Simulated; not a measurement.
`C#[C][GeH2][SiH3]` and `C#[C][GeH2][NH2]` differ in one atom or group.

PBE0-D4/def2-TZVP geometries, multiplicity 1. Each molecule was computed in one conformer, which needn't be the lowest.

Scalar relativity is left out up to krypton.

| property | `C#[C][GeH2][SiH3]` |
| --- | --- |
| HOMO–LUMO gap (PBE/def2-TZVPP) / eV | 5.76 |
| LUMO energy (ωB97M-V/def2-TZVPP) / eV | 1.78 |
| size of the dipole moment (PBE/def2-TZVPP) / D | 0.31 |
| HOMO energy (B3LYP/def2-TZVPP) / eV | -7.58 |
| size of the dipole moment (ωB97M-V/def2-TZVPP) / D | 0.33 |
| HOMO–LUMO gap (ωB97M-V/def2-TZVPP) / eV | 11.67 |

(1) What does the change do to each property? (Best estimate.)

Results:

(1) The calculation gave: 
```
                                          property  `C#[C][GeH2][NH2]`  shift
               HOMO–LUMO gap (PBE/def2-TZVPP) / eV                5.12  -0.64
             LUMO energy (ωB97M-V/def2-TZVPP) / eV                1.68  -0.10
    size of the dipole moment (PBE/def2-TZVPP) / D                1.05   0.74
               HOMO energy (B3LYP/def2-TZVPP) / eV               -7.31   0.27
size of the dipole moment (ωB97M-V/def2-TZVPP) / D                1.10   0.77
           HOMO–LUMO gap (ωB97M-V/def2-TZVPP) / eV               11.61  -0.06
```

With PBE0 the HOMO rises by 0.23 eV and the LUMO falls by 0.10 eV, so the gap narrows by about 0.33 eV. PBE moves the HOMO by 0.55 eV and ωB97M-V by -0.04 eV. Dipoles are sizes alone; their direction can turn.

B3LYP here is the variant with VWN-RPA as its local correlation; programs differ in this.

Positive LUMOs are unbound, so they and the gaps depend on the basis.

Wall times of runs on species here (9 to 10 atoms): PBE0-D4/def2-TZVPP single point (2 runs), 2.9 to 3 s each on 2 to 4 threads; B97M-V/def2-TZVPP single point, 10 s on 2 threads; wB97M-V/def2-TZVPP single point (2 runs), 11 to 12 s each on 2 to 4 threads; PBE0-D4/def2-TZVP relaxation (2 runs), 17 to 27 s each on 2 to 4 threads; PBE0-D4/def2-TZVP vibrational analysis, 2.3 min on 2 threads. They ran on Arm Neoverse V1 or Arm Neoverse V2. The hosts were shared with other jobs. The program was a development build.
